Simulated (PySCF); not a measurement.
Choosing a molecule for a target property.

Each SMILES stands for a single optimised conformer of the isolated species, non-relativistic unless stated. Electronic properties by PySCF.

Dipoles, sizes and rotational constants follow the conformer. The torsions of the flexible species, by atom-mapped SMILES:
- `[CH3:1][O:2][C:3]1=[C:4]([CH3:5])[CH2:6]1`: C1–O2–C3–C4 1°
- `[CH2:1]=[CH:2][P:3]([CH3:4])[SiH3:5]`: C1–C2–P3–C4 18°
- `[CH3:1][CH:2]([CH3:3])[c:4]1[n:5][n:6][cH:7][o:8]1`: C1–C2–C4–N5 61°
- `[CH3:1][O:2][C:3](=[O:4])[c:5]1[nH:6][cH:7][cH:8][p:9]1`: C1–O2–C3–O4 0°, O2–C3–C5–N6 180°
- `[CH2:1]=[C:2]([CH3:3])[C:4]([CH3:5])=[O:6]`: C1–C2–C4–C5 -179°
- `[CH3:1][Si@H:2]([SiH3:3])[CH2:4][C:5]#[N:6]`: C1–Si2–C4–C5 63°

The conformers of `C1C[C@@H]2O[C@@H]2C1` and `O=CO[C@@H]1[SiH2]O[SiH2]C1=O` aren't listed.

(1) Wanted: electronic spatial extent ⟨r²⟩ about the centre of nuclear charge below 1200 bohr² (B3LYP/def2-SVPD) and static isotropic polarisability above 80 au (B3LYP/def2-SVPD), at GFN2-xTB geometries. Which candidate meets both?
A. `COC(=O)C1=PC=CN1`
B. `o1c(C(C)C)nnc1`
C. `COC1=C(C)C1`
D. `C=CP(C)[SiH3]`

(2) Wanted: HOMO–LUMO gap between 6 eV and 7.4 eV (B3LYP/def2-SVPD) and HOMO energy above -6.4 eV (B3LYP/def2-SVPD), at GFN2-xTB geometries. Which candidate meets both?
A. `O=CO[C@@H]1[SiH2]O[SiH2]C1=O`
B. `COC(=O)c1[nH]ccp1`
C. `[C@@H]12O[C@H]2CCC1`
D. `COC1=C(C)C1`
E. `C=CP(C)[SiH3]`
F. `CC(C)c1nnco1`
G. `C=C(C)C(C)=O`

(3) Wanted: smallest rotational constant below 2 GHz (GFN2-xTB) and lowest singlet excitation above 5.4 eV (TDDFT B3LYP/def2-SVPD), at GFN2-xTB geometries. Which candidate meets both?
A. `COC(=O)C1=PC=CN1`
B. `COC1=C(C)C1`
C. `CC(C)c1nnco1`
D. `C=C(C)C(C)=O`

(4) Wanted: lowest triplet excitation (Tamm–Dancoff) between 4.2 eV and 5 eV (TDA B3LYP/def2-SVPD) and dipole moment above 2.6 D (B3LYP/def2-SVPD), at GFN2-xTB geometries. Which candidate meets both?
A. `COC(=O)C1=PC=CN1`
B. `C=C(C)C(C)=O`
C. `COC1=C(C)C1`
D. `C=CP(C)[SiH3]`
E. `N#CC[Si@H](C)[SiH3]`
F. `c1(C(C)C)nnco1`

## Answers

(1) D. Computed values:
```
         species  electronic spatial extent ⟨r²⟩ about the centre of nuclear charge  static isotropic polarisability
     COC1=C(C)C1                                                          670 bohr²                          65.4 au
   C=CP(C)[SiH3]                                                          800 bohr²                          94.9 au
  o1c(C(C)C)nnc1                                                          947 bohr²                          73.4 au
COC(=O)C1=PC=CN1                                                         1448 bohr²                         100.1 au
```

(2) D. Computed values:
```
                     species  HOMO–LUMO gap  HOMO energy
           COC(=O)c1[nH]ccp1        4.85 eV     -6.64 eV
O=CO[C@@H]1[SiH2]O[SiH2]C1=O        5.02 eV     -6.76 eV
                C=C(C)C(C)=O        5.22 eV     -7.06 eV
               C=CP(C)[SiH3]        5.75 eV     -6.25 eV
                 COC1=C(C)C1        6.18 eV     -5.91 eV
                CC(C)c1nnco1        6.90 eV     -7.55 eV
         [C@@H]12O[C@H]2CCC1        7.90 eV     -7.37 eV
```

(3) C. Computed values:
| species | smallest rotational constant | lowest singlet excitation |
| --- | --- | --- |
| COC(=O)C1=PC=CN1 | 0.758 GHz | 4.63 eV |
| CC(C)c1nnco1 | 1.435 GHz | 5.53 eV |
| COC1=C(C)C1 | 1.896 GHz | 5.27 eV |
| C=C(C)C(C)=O | 2.099 GHz | 3.66 eV |

(4) F. Computed values:
```
            species  lowest triplet excitation (Tamm–Dancoff)  dipole moment
   COC(=O)C1=PC=CN1                                   3.04 eV         1.26 D
       C=C(C)C(C)=O                                   3.20 eV         3.16 D
      C=CP(C)[SiH3]                                   3.89 eV         0.99 D
        COC1=C(C)C1                                   4.49 eV         2.04 D
     c1(C(C)C)nnco1                                   4.65 eV         3.33 D
N#CC[Si@H](C)[SiH3]                                   6.26 eV         3.82 D
```

Timing: 8 timed runs behind this (TDDFT B3LYP/def2-SVPD; inputs of 14 to 16 atoms) took 21 s to 1.9 min of wall time each (median 30 s), on one thread of Arm Neoverse V1 or Arm Neoverse V2 (where recorded). Some hosts were shared, so the times are rough.
